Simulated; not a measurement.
Q: Charge is removed step by step from the 6d up level of the thorium ion Th2+, starting from [Rn] 5f1 6d(up 1, down 0). Level of theory: scalar-relativistic Kohn-Sham, PBE, spin-polarised, spherical densities, finite nucleus; open shells are filled with parallel spins first (spin-orbit coupling, left out, can overturn this in heavy ions); Fermi nuclear charge, rms radius 5.7848 fm (a radial shooting solver on a logarithmic mesh with Libxc functionals). At the starting occupation the eigenvalue is -14.151 eV. Estimate the energy to remove one whole electron from this level, the eigenvalue at the end, and how far E(n) bends from a straight line.

A: Delta-SCF 17.841 eV; final eigenvalue -21.638 eV; the deviation from the straight line is -0.937 eV at 0.5 electron removed, the largest on the grid computed. Slater's transition state (half an electron removed) gives 17.818 eV. Integrating minus the eigenvalue over the occupation (Janak's theorem) gives 17.845 eV. In this scalar-relativistic scheme the density is built from large components alone, so the theorem holds only approximately. The mean slope of the eigenvalue, de/dn, is 7.49 eV per electron. Ionisation energy of Th2+ in the NIST Atomic Spectra Database: 18.32 eV (semi-empirical).

Cost: 11 timed runs behind this took 0.34 to 0.35 s of wall time each (median 0.35 s), on one thread (processor not recorded).
